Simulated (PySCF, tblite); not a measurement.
Isomers of C9H9FO2. Calculated harmonic vibrations of the isolated species, GFN2-xTB (tblite), most abundant isotopes, no scaling. This tight-binding method is rough: wavenumbers can miss measured ones by several per cent, in bad cases by 10 to 20. One conformer each.

Electronic energies: PBE0-D3(BJ)/def2-SVP at its own geometries (PySCF, gas phase).

```csv
SMILES,"electronic energy, lowest = 0 (kcal/mol)"
CCOC(=O)c1ccccc1F,3.4
CCOC(=O)c1cccc(F)c1,0.8
CCOC(=O)c1ccc(F)cc1,0.0
```

Problem. How do GFN2-xTB zero-point energies change the relative energies?

Solution. 
```json
{"SMILES": "CCOC(=O)c1ccc(F)cc1", "ZPE (kcal/mol)": "99.3", "of it from modes above 1550 cm⁻¹": "46.3", "electronic (kcal/mol)": "0.0", "with ZPE, lowest = 0 (kcal/mol)": "0.0", "lowest mode (cm⁻¹)": "16", "rings": "1"}
{"SMILES": "CCOC(=O)c1cccc(F)c1", "ZPE (kcal/mol)": "99.3", "of it from modes above 1550 cm⁻¹": "46.3", "electronic (kcal/mol)": "0.8", "with ZPE, lowest = 0 (kcal/mol)": "0.8", "lowest mode (cm⁻¹)": "11", "rings": "1"}
{"SMILES": "CCOC(=O)c1ccccc1F", "ZPE (kcal/mol)": "99.5", "of it from modes above 1550 cm⁻¹": "46.3", "electronic (kcal/mol)": "3.4", "with ZPE, lowest = 0 (kcal/mol)": "3.6", "lowest mode (cm⁻¹)": "10", "rings": "1"}
```

The zero-point energies span 0.2 kcal/mol, from `CCOC(=O)c1cccc(F)c1` to `CCOC(=O)c1ccccc1F`. The order is unchanged.

Problem. And how do the electronic energies of GFN2-xTB itself compare?

Solution. `CCOC(=O)c1ccc(F)cc1` 0.0; `CCOC(=O)c1cccc(F)c1` 0.3; `CCOC(=O)c1ccccc1F` 1.9 kcal/mol, lowest = 0. Against the energies above, taken from the same isomer `CCOC(=O)c1ccc(F)cc1`, the largest difference is 1.5 kcal/mol. The two levels were optimised apart and needn't hold the same conformer.

Wall time of the runs with 21 atoms in the input: PBE0-D3(BJ)/def2-SVP geometry optimisation in PySCF (3 runs), 2.1 to 8.4 min each. They ran on 2 threads of various AMD EPYC and Intel Xeon processors. Each time covers all that its run computed. The hosts were shared with other jobs, which can slow a run.
